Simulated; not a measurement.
Ra10+, 78 electrons, occupied as [Xe] 4f14 5d10. Calculated with a radial shooting solver on a logarithmic mesh with Libxc functionals: scalar-relativistic Kohn-Sham, BLYP, spin-polarised, spherical densities, finite nucleus; Fermi nuclear charge, rms radius 5.7211 fm.

Radial electron density D(r) = 4 pi r^2 rho(r):

| r (bohr) | D(r) (e/bohr) |
|---|---|
| 0.00116 | 21.40 |
| 0.001547 | 31.09 |
| 0.002064 | 44.11 |
| 0.002731 | 60.15 |
| 0.003642 | 79.47 |
| 0.004858 | 99.53 |
| 0.006428 | 116.0 |
| 0.008573 | 124.9 |
| 0.01143 | 122.8 |
| 0.01513 | 114.1 |
| 0.02018 | 111.4 |
| 0.02691 | 128.6 |
| 0.03561 | 158.1 |
| 0.0475 | 169.9 |
| 0.06335 | 147.9 |
| 0.08382 | 135.2 |
| 0.1118 | 157.6 |
| 0.1491 | 149.6 |
| 0.1973 | 103.5 |
| 0.2631 | 104.4 |
| 0.3509 | 108.8 |
| 0.4681 | 62.63 |
| 0.6193 | 36.10 |
| 0.826 | 30.16 |
| 1.102 | 15.74 |
| 1.458 | 4.039 |
| 1.944 | 0.4123 |
| 2.593 | 0.01319 |

D(r) has 4 maxima, at r = 0.00936, 0.0453, 0.125, 0.314 bohr, and minima at 0.0185, 0.0799, 0.224 bohr, inside which lie 1.85, 10.91, 30.11 electrons.

Time and hardware: the run behind this took 0.3 s of wall time on one thread (processor not recorded).
